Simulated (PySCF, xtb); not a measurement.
B(Cl)(H)(iPr) (C₃H₈BCl), SMILES CC(C)BCl. One conformer was computed; it need not be the lowest.

Harmonic wavenumbers (cm⁻¹) from GFN2-xTB (xtb) at its own minimum, in rising order: 35, 174, 204, 231, 301, 383, 433, 692, 745, 852, 944, 960, 994, 1014, 1081, 1148, 1186, 1262, 1288, 1406, 1422, 1497, 1503, 1508, 1510, 2596, 2874, 3021, 3026, 3031, 3037, 3042, 3043.

Problem. What does ωB97X-D3(BJ)/def2-SVP run with PySCF give at its own minimum? (The exact figures need the calculation; the answer reports its results.)

Solution. 43, 188, 219, 245, 313, 372, 439, 735, 823, 876, 924, 955, 988, 1018, 1111, 1174, 1202, 1301, 1350, 1403, 1419, 1469, 1481, 1489, 1495, 2647, 2991, 3056, 3061, 3142, 3146, 3157, 3166. Paired by order, the mean absolute difference is 37 cm⁻¹ and the zero-point energies are 66.4 and 67.8 kcal/mol.
